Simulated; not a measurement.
Calculated with an electronic-structure code (gas phase, PBE0-D4/def2-TZVP geometries, no zero-point term in ΔE). CBS: MP2 limit from def2 TZ/QZ plus the TZ coupled-cluster correction, frozen cores. Functionals use def2-TZVPP. B3LYP here is the variant with VWN-RPA as its local correlation; programs differ in this. For Se outer-core shells are correlated without core-valence functions, which leaves a few kJ/mol of doubt a bond. Scalar relativity is left out up to krypton. Each species was taken in one conformer, which may not be the lowest.

Reaction (redistribution): `NCB(O)Cl` + `O[Si]1([SeH])CN1` → `NCB(O)[SeH]` + `O[Si]1(Cl)CN1`

Q: Is it downhill or uphill in electronic energy at CCSD(T)/CBS, and by how much? (Best estimate.)

A: the program gave: Downhill: ΔE = -4.5 kJ/mol.

Q: What do these levels give: B3LYP-D4, ωB97M-V, B2PLYP, PBE, PBE0, HF/def2-TZVPP, CCSD/def2-TZVPP, CCSD(T)/def2-TZVPP, MP2/def2-QZVPP, SCS-MP2/def2-QZVPP, MP2/CBS(def2), CCSD/CBS(def2)? (Best estimate.)

A: Computed: B3LYP-D4 -4.1, ωB97M-V -1.4, B2PLYP -4.4, PBE -3.3, PBE0 -1.2, HF/def2-TZVPP -3.7, CCSD/def2-TZVPP -4.7, CCSD(T)/def2-TZVPP -5.0, MP2/def2-QZVPP -4.2, SCS-MP2/def2-QZVPP -5.4, MP2/CBS(def2) -4.0, CCSD/CBS(def2) -4.2 kJ/mol.

Largest T1 diagnostic among the species: 0.011.

Wall times of runs on species here (9 to 11 atoms): PBE0-D4/def2-TZVPP single point (4 runs), 2.1 to 4.2 s each; CCSD(T)/def2-TZVPP single point (4 runs), 84 s to 4.7 min each. They ran on 4 threads of Arm Neoverse V1 or Arm Neoverse V2. The hosts were shared, so the times are rough. The program was a development build.
